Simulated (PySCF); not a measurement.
PySCF input (PW6B95/def2-TZVPD):

```python
from pyscf import gto, scf, dft

mol = gto.M(
    atom='''
    Tl   -0.00000000   -0.00000000   -0.45908937
    Cl    0.00000000    0.00000000    2.18742580
    ''',
    basis='def2-tzvpd',
    ecp='def2-tzvp',
    charge=1,
    spin=1,
    symmetry='C2v',
    verbose=4,
)

mf = dft.UKS(mol, xc='pw6b95').density_fit(auxbasis='def2-universal-jkfit')
mf.grids.level = 3
mf.conv_tol = 1e-9
mf.max_cycle = 100
mf.max_memory = 1500
mf.kernel()
if not mf.converged:
    mf = mf.newton()
    mf.kernel(mf.make_rdm1())
mf.analyze()
```

From its output:

```
macro= 88  E= -632.882118434686  delta_E= 8.71201e-06  |g|= 0.0952223  2 KF 5 JK
macro= 89  E= -632.882074997993  delta_E= 4.34367e-05  |g|= 0.0726329  2 KF 5 JK
macro= 90  E= -632.882128912574  delta_E= -5.39146e-05  |g|= 0.0718314  2 KF 5 JK
macro= 91  E= -632.882121028773  delta_E= 7.8838e-06  |g|= 0.0427529  2 KF 6 JK
macro= 92  E= -632.882086779875  delta_E= 3.42489e-05  |g|= 0.0255135  2 KF 7 JK
macro= 93  E= -632.8819536769  delta_E= 0.000133103  |g|= 0.071641  2 KF 5 JK
macro= 94  E= -632.882129998121  delta_E= -0.000176321  |g|= 0.134175  2 KF 5 JK
macro= 95  E= -632.882120999234  delta_E= 8.99889e-06  |g|= 0.048016  2 KF 6 JK
macro= 96  E= -632.882062743508  delta_E= 5.82557e-05  |g|= 0.0260381  2 KF 5 JK
macro= 97  E= -632.882128942035  delta_E= -6.61985e-05  |g|= 0.0802232  2 KF 5 JK
macro= 98  E= -632.882122451036  delta_E= 6.491e-06  |g|= 0.0413668  2 KF 6 JK
macro= 99  E= -632.882092643871  delta_E= 2.98072e-05  |g|= 0.0286614  2 KF 7 JK
Canonicalize SCF orbitals
macro X = 100  E=-632.882092643871  |g|= 0.0286614  total 202 KF 758 JK
SCF not converged.
SCF energy = -632.882092643871 after 100 cycles  <S^2> = 0.75303311  2S+1 = 2.0030308
**** SCF Summaries ****
Total Energy =                        -632.882092643871033
Nuclear Repulsion Energy =              71.383027174728042
One-electron Energy =                -1070.762676210669724
Two-electron Energy =                  366.497556392070692
Two-electron Coulomb Energy =          409.929371165942996
```

Convergence was not reached.
